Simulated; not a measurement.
Input file:

```yaml
crystal:
  periodic: [false, false, false]
  atoms:
    - { symbol: Zn, position_ang: [0.0, 0.0, 0.0] }
    - { symbol: Cl, position_ang: [0.0, 0.0, 2.59] }
    - { symbol: Cl, position_ang: [0.0, 0.0, -2.24] }
    - { symbol: O, position_ang: [-1.9834, 0.0, 0.659] }
    - { symbol: Si, position_ang: [-3.2233, -0.9102, -0.0167] }
    - { symbol: H, position_ang: [-2.7224, -2.2382, -0.3588] }
    - { symbol: H, position_ang: [-4.3154, -1.0354, 0.9442] }
    - { symbol: H, position_ang: [-3.7113, -0.249, -1.2235] }
    - { symbol: H, position_ang: [-1.4167, 0.0, 1.8346] }
basis:
  gaussian: { orbitals: def2-SVP }
hamiltonian:
  xc: revpbe
  dispersion: d4
relax:
  f_tol: 0.15
  max_steps: 25
  restrain:
    - { distance: [0, 3], at: 1.79, k: 30.0 }
    - { distance: [8, 1], at: 1.37, k: 30.0 }
    - { distance: [0, 1], at: 3.44, k: 30.0 }
    - { distance: [8, 3], at: 2.21, k: 30.0 }
```

Command:

```bash
$ dft run input.yaml --threads 4 --pin off --max-ram 5120MiB --backend cpu --events-out ev --progress --plain --runs-dir out
```

Hardware: 4 threads of Arm Neoverse V2, with other jobs on the host.

Question: Roughly how long does this run take, and how much memory?

Answer: 20 s, with a peak of 0.19 GiB, for 12 ionic steps.
